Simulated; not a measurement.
Q: All-electron atom: Ra in [Rn] 6d2 (not the ground configuration). Method: scalar-relativistic Kohn-Sham, PBE, spin-polarised, spherical densities, finite nucleus; open shells are filled with parallel spins first (spin-orbit coupling, left out, can overturn this in heavy ions); Fermi nuclear charge, rms radius 5.7211 fm; computed with a radial shooting solver on a logarithmic mesh with Libxc functionals. Some entries of the table are withheld. Estimate them.

orbital  occ.  eigenvalue (eV)  <r^2> (bohr^2)  <1/r> (bohr^-1)
1s down     1        -104119.2       0.0002963            113.5
1s up       1        -104119.2       0.0002963            113.5
2s up       1        -19136.36        0.004453            26.72
2s down     1        -19136.35        0.004453            26.72
2p up       3        -16132.98        0.003896            22.83
2p down     3        -16132.97        0.003896            22.83
3s up       1        -4746.439         0.02853            9.882
3s down     1        -4746.436         0.02853            9.882
3p up       3        -3902.186         0.03012            8.773
3p down     3        -3902.183         0.03012            8.773
3d up       5        -3116.953         0.02502            8.180
3d down     5        -3116.946         0.02502            8.180
4s up       1        -1163.730          0.1334            4.293
4s down     1        -1163.723          0.1334            4.293
4p up       3        -887.3385          0.1543            3.815
4p down     3        -887.3319          0.1543            3.815
4d up       5        -591.4249          0.1700            3.443
4d down     5        -591.4168          0.1700            3.443
4f up       7        -271.6082          0.1772            3.087
4f down     7        -271.5990          0.1772            3.087
5s up       1        -241.2368          0.5986            1.891
5s down     1        -241.2045          0.5986            1.891
5p up       3        -158.7094             (1)            1.634
5p down     3        -158.6801             (2)            1.633
5d up       5         -68.2585           1.129            1.322
5d down     5         -68.2375           1.128            1.322
6s up       1         -33.9984           3.171           0.7752
6s down     1         -33.8198           3.137           0.7791
6p up       3              (3)           5.088           0.6043
6p down     3              (4)           4.976           0.6114
6d up       2          -1.2343           25.91           0.2885

A: 
(1) 5p up <r^2> (bohr^2): 0.7650
(2) 5p down <r^2> (bohr^2): 0.7651
(3) 6p up eigenvalue (eV): -15.9182
(4) 6p down eigenvalue (eV): -15.4814

Time and hardware: the calculation behind this took 0.33 s on one thread of Arm Neoverse V2. The host was shared with other jobs.
